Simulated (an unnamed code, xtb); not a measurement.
One start relaxed at several levels (xtb for GFN2-xTB, else the unnamed code in def2-TZVP with def2 ECPs; the unnamed code runs restricted): SiI4 (intended: SMILES I[Si](I)(I)I), all coordinates scaled by 1.25.

```xyz
5

I      1.2667     2.1503    -1.8138
Si    -0.0075    -0.0055    -0.0055
I      1.5739    -2.6467    -0.2618
I      0.1231     0.9677     2.9254
I     -2.9562    -0.4658    -0.8443
```
Charge 0, spin multiplicity 1.

Bonds are judged by distance (1.2 times the sum of covalent radii, 1.32 for bridging hydrogen, 1.5 where pieces are held stiffly; atoms across a flat four-ring of two O, N, S or halogen bridges, and doubly bridged s-block atoms, are not joined).

```csv
level,first stationary point,lowering from it (kcal/mol),final structure,point group,I–Si bonds (Å),lowest mode (cm⁻¹),"rough cost (core-s, shared machine)"
GFN2-xTB,minimum,0.0,same bonds,Td,2.472,53,-
PBE,minimum,0.0,same bonds,Td,2.454,55,300
PBE0,minimum,0.0,same bonds,Td,2.431,58,1000
```
